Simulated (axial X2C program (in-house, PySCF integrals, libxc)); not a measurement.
## LvCl at several levels of theory

All values were computed with an in-house all-electron X2C program for linear molecules (integrals from PySCF). Spin-free means the one-electron spin-free X2C Hamiltonian; two-component (2c) means X2C with spin–orbit coupling and atomic mean-field two-electron Coulomb and Gaunt terms, so the difference of the two also holds small scalar two-electron terms. Basis: Lv dyall-cv3z [14s16p11d8f1g], Cl dyall-av3z [9s8p3d2f] (cores contracted in-house); Gaussian nuclei, density fitting, unrestricted open shells. Masses: Lv 293 u (mass number), Cl 34.969 u.

State, spin-free: M_S = 1/2, Λ = 1 (beyond evenly filled blocks: π+α, π+β, π-α); electrons by block: σα: 23, σβ: 23, π+α: 14, π+β: 14, π-α: 14, π-β: 13, δ+α: 6, δ+β: 6, δ-α: 6, δ-β: 6, φ+α: 2, φ+β: 2, φ-α: 2, φ-β: 2. Fragments: Lv + Cl.

State, 2c: Ω = 3/2 (⟨Sz⟩ = 0.55, ⟨Lz⟩ = 0.95 at PBE0); electrons by block: 1/2: 37, -1/2: 37, 3/2: 20, -3/2: 19, 5/2: 8, -5/2: 8, 7/2: 2, -7/2: 2. Fragments: Lv + Cl.

```tsv
Hamiltonian	level	Re (Å)	ωe (cm⁻¹)	ωexe (cm⁻¹)	αe (cm⁻¹)	De (eV)	D0 (eV)	k (mdyn/Å)	μ (D)
spin-free	PBE0	2.523	335.0	0.973	0.000318	2.67	2.65	2.07	-3.24
spin-free	PBE50	2.504	347.4	0.947	0.000311	2.44	2.42	2.22	-3.49
2c	PBE0	2.702	260.6	0.807	0.000307	3.07	3.06	1.25	-6.23
2c	HF	2.769	244.3	0.749	0.000294	1.82	1.80	1.1	-7.86
2c	PBE50	2.689	267.1	0.8	0.000302	2.90	2.89	1.31	-6.62
```

Dipoles are positive if Cl is the positive end.

The state is a single determinant with fixed occupations, the lowest that a limited PBE0 search found. De is counted from the lowest determinant-based energies of the atoms at the same level, without counterpoise correction. Density functionals use the spin component along the axis (collinear). In 2c an atomic determinant is not the ground J level, so De misses part of the atomic spin–orbit lowering. This holds for PBE0, PBE50. Without a current term, density functionals place determinants with orbital angular momentum somewhat too high. The determinant is spin-polarised beyond a pure state at some levels (its spin-free form has ⟨S²⟩ too high), which makes Re and μ there less reliable.

No reliable constants came from CCSD (2c), CCSD (spin-free), CCSD(T) (2c), CCSD(T) (spin-free), HF (spin-free), MP2 (2c), MP2 (spin-free): no minimum in range, unconverged points, a curve that is not smooth, a change of character along it, or the two Hamiltonians disagreeing along it.

Rough cost a point (2c) on 1 thread(s) of a shared host, integrals apart: PBE0 1.5 s, HF 1.3 s, PBE50 1.5 s.

The whole task took 5.3 min on 1 thread of Intel(R) Xeon(R) Processor @ 2.30GHz, on a shared host.
